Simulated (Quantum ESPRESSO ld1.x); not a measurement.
Values are calculated unless marked as measured or tabulated.
The chromium ion Cr23+, configuration 1s1.

Code: ld1.x of Quantum ESPRESSO 7.5. Model: Dirac Kohn-Sham, revPBE, spin-unpolarised, spherical densities, point nucleus.

Energy parts (hartree):
total: -289.000
kinetic: 293.528
electron-nucleus: -583.768
Hartree: 7.563
exchange-correlation: -6.323

Orbitals (lengths in bohr, moments of r in powers of bohr):
orbital  occ.  eigenvalue (hartree)      <r>
1s1/2       1              -283.001  0.06208

The highest occupied level is 1s1/2 at -7700.8 eV. The density falls to 0.001 e/bohr^3 at r = 0.32 bohr. For comparison, the ionisation energy in NIST's Atomic Spectra Database is 7894.8 eV (theoretical). In exact Kohn-Sham theory the highest level is minus the ionisation energy, but local and semilocal functionals leave it too shallow, through self-interaction and a potential that decays too fast; potentials with the right tail come closer.

Beside tabulated values, note that spin-unpolarised runs miss the spin-polarisation part of the exchange energy of open shells.

Run time: the calculation behind this needed 0.95 s (wall time) on one thread (processor not recorded).
